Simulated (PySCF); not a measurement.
A TDDFT job was run through a driver script with this input:

```
{"job": {"kind": "uv", "xc": "B3LYP", "basis": "def2-SVPD", "ip": false, "nstates": 10}, "charge": 0, "multiplicity": 1}
Zr    -0.004791    -0.000044    -0.000323
C      0.120622    -0.077151     2.209864
H     -0.472220     0.730592     2.677369
H      1.165763     0.033945     2.553372
H     -0.258559    -1.039309     2.601249
C      2.041672     0.008797    -0.845781
H      2.202231    -0.856225    -1.515969
H      2.807364    -0.041380    -0.049477
H      2.234053     0.924987    -1.434441
C     -1.068861     1.844102    -0.614497
H     -0.406774     2.521201    -1.185920
H     -1.435652     2.405473     0.265182
H     -1.944156     1.621451    -1.252586
C     -1.101692    -1.778064    -0.736928
H     -1.430050    -2.422029     0.099953
H     -0.473772    -2.394553    -1.406468
H     -2.003728    -1.482403    -1.304339
```

Its output, with some lines taken out ([cut]) and without the SCF cycles:

```
converged SCF energy = -206.5952422396

[cut]

Singlet excitations
state   eV       nm        f      main configurations
  1   4.6496    266.7   0.00000   H-1->L 0.41, H->L+1 0.25, H->L 0.12
[cut]
[cut]
[cut]
  5   4.8605    255.1   0.00004   H->L+1 0.28, H-2->L+1 0.27, H-1->L+1 0.23
  6   4.8628    255.0   0.00006   H-2->L 0.57, H-1->L+1 0.33
  7   5.4105    229.2   0.00004   H-3->L 0.97
  8   5.4118    229.1   0.00002   H-3->L+1 0.97
[cut]
 10   5.6254    220.4   0.00000   H-2->L+3 0.25, H->L+3 0.24, H-2->L+4 0.19

Triplet excitations (Tamm-Dancoff, eV): 4.4197 4.4217 4.4230 4.4533
```

Method: TDDFT B3LYP/def2-SVPD, vertical, gas phase, core orbitals frozen in the response, def2 core potentials past Kr in PySCF. Geometry: PBE0-D3(BJ)/def2-SVP; no solvent, vibrations or thermal averaging. Atoms past krypton carry effective core potentials; spin–orbit coupling is left out.

Q: Restore the lines that were cut, in order.

A: 
```
Static polarisability (au): isotropic 102.533, principal 102.451 102.530 102.617
  2   4.6503    266.6   0.00000   H->L+1 0.29, H->L 0.26, H-2->L 0.25
  3   4.6524    266.5   0.00000   H-2->L+1 0.59, H-1->L 0.30, H->L+1 0.08
  4   4.8575    255.2   0.00006   H->L 0.57, H-1->L+1 0.21, H-2->L 0.08
  9   5.6208    220.6   0.00001   H->L+2 0.45, H-1->L+3 0.23, H-1->L+4 0.20
```

Q: What is the gap between the lowest singlet and the lowest triplet?

A: 4.6496 − 4.4197 = 0.2299 eV (full response against Tamm–Dancoff).

Q: Give the energy of state 4 in hartree, cm⁻¹ and kJ/mol.

A: 0.17851 hartree, 39178 cm⁻¹, 468.7 kJ/mol.

Q: What is the total energy of state 4 at this geometry?

A: -206.59524 + 0.17851 = -206.41673 hartree.

Q: Write the structure that the coordinates describe.

A: ZrMe4 (`[CH3][Zr]([CH3])([CH3])[CH3]`) (C4H12Zr).

H and L stand for HOMO and LUMO.

Run time: the TDDFT B3LYP/def2-SVPD run behind this (17 atoms in its input) needed 97 s of wall time on one thread of Intel Xeon at 2.5 GHz, with a peak memory of 0.93 GiB. The host was shared with other jobs, which can slow a run.
